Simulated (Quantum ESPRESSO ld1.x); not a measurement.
Task: The aim is neutral francium in [Rn] 7s1. This ld1.x (Quantum ESPRESSO 7.5) run was made with `OMP_NUM_THREADS=1 ld1.x < ld1.in > ld1.out`. Can the result be used? Name any fault.

```
 &input
    zed=87.0,
    iswitch=1,
    rel=1,
    lsd=1,
    dft='PBE',
    config='[Rn] 7s1',
    prefix='ld1',
    max_out_wfc=37,
    file_charge='ld1.rho',
 /
```

Output (excerpt):

```
     Program LD1 v.7.5 starts

     --------------------------- All-electron run ----------------------------

     scalar relativistic calculation

     atomic number is 87.00
     dft =PBE   lsd =1 sic =0 latt =0  beta=0.20 tr2=1.0E-14
     Exchange-correlation= PBE
                           (   1   4   3   4   0   0   0)
     mesh =2135 r(mesh) = 100.09221 a.u. xmin = -8.00 dx = 0.00800
     1 Ry =  13.60569312 eV, c = 137.03599908

     n l     nl                  e(Ry)          e(Ha)          e(eV)
     1 0     1S 1( 1.00)     -7454.2547     -3727.1274   -101420.3020
     2 0     2S 1( 1.00)     -1363.6418      -681.8209    -18553.2922
     2 1     2P 1( 3.00)     -1152.1191      -576.0595    -15675.3785
     3 0     3S 1( 1.00)      -336.3671      -168.1835     -4576.5072
     3 1     3P 1( 3.00)      -276.7826      -138.3913     -3765.8194
     4 0     4S 1( 1.00)       -81.3798       -40.6899     -1107.2291
     4 1     4P 1( 3.00)       -61.8871       -30.9436      -842.0174
     3 2     3D 1( 5.00)      -220.7682      -110.3841     -3003.7043
     5 0     5S 1( 1.00)       -16.2978        -8.1489      -221.7431
     5 1     5P 1( 3.00)       -10.5473        -5.2736      -143.5029
     4 2     4D 1( 5.00)       -40.8157       -20.4079      -555.3263
     6 0     6S 1( 1.00)        -2.0895        -1.0447       -28.4285
     5 2     5D 1( 5.00)        -4.2323        -2.1161       -57.5827
     4 3     4F 1( 7.00)       -17.9432        -8.9716      -244.1297
     6 1     6P 1( 3.00)        -0.8979        -0.4489       -12.2161
     7 0     7S 1( 1.00)        -0.1731        -0.0866        -2.3555
     1 0     1S 2( 1.00)     -7454.2545     -3727.1273   -101420.2993
     2 0     2S 2( 1.00)     -1363.6417      -681.8209    -18553.2906
     2 1     2P 2( 3.00)     -1152.1190      -576.0595    -15675.3772
     3 0     3S 2( 1.00)      -336.3670      -168.1835     -4576.5056
     3 1     3P 2( 3.00)      -276.7825      -138.3913     -3765.8178
     4 0     4S 2( 1.00)       -81.3797       -40.6898     -1107.2265
     4 1     4P 2( 3.00)       -61.8869       -30.9435      -842.0146
     3 2     3D 2( 5.00)      -220.7681      -110.3840     -3003.7028
     5 0     5S 2( 1.00)       -16.2974        -8.1487      -221.7376
     5 1     5P 2( 3.00)       -10.5467        -5.2734      -143.4952
     4 2     4D 2( 5.00)       -40.8155       -20.4077      -555.3231
     6 0     6S 2( 1.00)        -2.0869        -1.0434       -28.3935
     5 2     5D 2( 5.00)        -4.2312        -2.1156       -57.5685
     4 3     4F 2( 7.00)       -17.9430        -8.9715      -244.1263
     6 1     6P 2( 3.00)        -0.8901        -0.4450       -12.1102
     7 0     7S 2( 0.00)        -0.1249        -0.0625        -1.6998

     final scf error:  3.4E-15 reached in  26 iterations

     Etot =  -48492.551993 Ry,  -24246.275997 Ha, -659774.781168 eV
     Total magnetization:    1.00 Bohr mag.

     Ekin =   55907.791785 Ry,   27953.895893 Ha,  760664.258215 eV
     Encl = -121920.064914 Ry,  -60960.032457 Ha,-1658806.988750 eV
     Eh   =   18350.811587 Ry,    9175.405794 Ha,  249675.511013 eV
     Exc  =    -831.090452 Ry,    -415.545226 Ha,  -11307.561647 eV
```

Result: No (silently wrong). The line at issue: dft='PBE'. The run ends normally, but in this build (ld1.x 7.5) Etot and Exc of a spin-polarised run lack the gradient corrections of exchange and correlation and come out near their LSDA values (nitrogen, PBE: -54.132 hartree against -54.536 from two other codes). The eigenvalues and orbitals are those of the GGA; the energies must not be used. The sound input gives -24246.135 hartree.

Time and hardware: of two timed runs behind this, the shorter took 0.88 s of wall time and the longer 0.89 s, on one thread (processor not recorded).
